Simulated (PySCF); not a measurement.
Species: C5H6N2.
InChI=1S/C5H6N2/c6-5-2-1-3-7-4-5/h1-4H,6H2

Theory: CAM-B3LYP/def2-SVPD in PySCF (dipole) on a GFN2-xTB geometry, gas phase.

Masses are those of the commonest isotopes; rigid-rotor values at the optimised geometry. 

Problem. What are A, B and C (MHz)?

Solution. Ia = 86.28, Ib = 186.73, Ic = 272.73 u·Å²; 505379 MHz·u·Å²/I gives A = 5858, B = 2706, C = 1853 MHz.

Problem. Classify the top.

Solution. An asymmetric top: κ = (2 × 2706 − 5858 − 1853)/(5858 − 1853) = -0.57.

Problem. What does the inertial defect say?

Solution. Not planar: Δ = Ic − Ia − Ib = -0.28 u·Å². For a rigid frame Δ = −2 Σ m c², so Σ m c² = 0.14 u·Å² lies off the ab plane: 0.10 from hydrogen and 0.04 from heavier atoms. The atom farthest from that plane is 0.22 Å away.

Problem. Give the other two planar moments, Paa and Pbb, and the rms extents of the mass along the axes.

Solution. Paa = Σ m a² = (Ib + Ic − Ia)/2 = 186.59 and Pbb = Σ m b² = (Ia + Ic − Ib)/2 = 86.14 u·Å². With the mass M = 94.05 u, the rms extents √(P/M) along a, b and c are 1.41, 0.96, 0.04 Å.

Problem. List the rotational levels J(Ka,Kc) to J = 3 (cm⁻¹).

Solution. Above 0(0,0):
J = 1: 1(0,1) 0.1521, 1(1,1) 0.2572, 1(1,0) 0.2857
J = 2: 2(0,2) 0.4512, 2(1,2) 0.5329, 2(1,1) 0.6183, 2(2,1) 0.9337, 2(2,0) 0.9387
J = 3: 3(0,3) 0.8883, 3(1,3) 0.9436, 3(1,2) 1.1138, 3(2,2) 1.3899, 3(2,1) 1.4142, 3(3,1) 1.9896, 3(3,0) 1.9902
The levels of one J sum to (2J + 1)J(J + 1)(A + B + C)/3.

Problem. Which types of transition are allowed, and where do some lines up to J = 4 fall?

Solution. The dipole components are |μa| = 2.63 D, |μb| = 1.91 D, |μc| = 0.78 D. The squared components, which scale the intensities, stand as 1.00 : 0.53 : 0.09 (a : b : c). Some lines, for components of 0.1 D or more:

| type | branch | J(Ka,Kc) | MHz | lower level (cm⁻¹) |
| --- | --- | --- | --- | --- |
| a | Q | 1(1,0) ← 1(1,1) | 853 | 0.257 |
| c | Q | 3(1,3) ← 3(0,3) | 1657 | 0.888 |
| a | Q | 4(2,2) ← 4(2,3) | 2016 | 1.994 |
| c | Q | 1(1,1) ← 1(0,1) | 3151 | 0.152 |
| b | R | 1(1,1) ← 0(0,0) | 7711 | 0.000 |
| a | R | 2(1,2) ← 1(1,1) | 8266 | 0.257 |
| c | Q | 3(2,2) ← 3(1,2) | 8278 | 1.114 |
| b | Q | 4(1,3) ← 4(0,4) | 9400 | 1.454 |
| b | R | 3(0,3) ← 2(1,2) | 10654 | 0.533 |
| b | R | 4(1,3) ← 3(2,2) | 11309 | 1.390 |
| a | R | 3(0,3) ← 2(0,2) | 13103 | 0.451 |
| a | R | 3(2,1) ← 2(2,0) | 14254 | 0.939 |
| b | Q | 4(2,3) ← 4(1,4) | 15228 | 1.486 |
| b | R | 4(0,4) ← 3(1,3) | 15290 | 0.944 |
| b | R | 4(1,4) ← 3(0,3) | 17930 | 0.888 |
| a | R | 4(3,1) ← 3(3,0) | 18596 | 1.990 |
| a | R | 4(2,2) ← 3(2,1) | 19409 | 1.414 |
| c | Q | 4(4,1) ← 4(3,1) | 24702 | 2.610 |
| b | R | 3(2,1) ← 2(1,2) | 26419 | 0.533 |
| c | R | 3(3,0) ← 2(2,0) | 31522 | 0.939 |
| c | R | 3(3,1) ← 2(2,1) | 31656 | 0.934 |
| b | R | 4(3,1) ← 3(2,2) | 36590 | 1.390 |
| c | R | 4(4,0) ← 3(3,0) | 43300 | 1.990 |
| c | R | 4(4,1) ← 3(3,1) | 43315 | 1.990 |

No frequency check. No vibrational averaging or centrifugal distortion is included, and the geometry carries the error of its method. A rigid rotor knows nothing of inversion at nitrogen, which can split or shift real lines. Quadrupole hyperfine structure (14N) is left out.

Conformer computed: `[NH2:1][c:2]1[cH:3][cH:4][cH:5][n:6][cH:7]1`: H–N1–C2–C3 -163°, H–N1–C2–C3 -21°.

Timing: the TDDFT CAM-B3LYP/def2-SVPD run behind this (13 atoms in its input) took 44 s on one thread (processor not recorded).
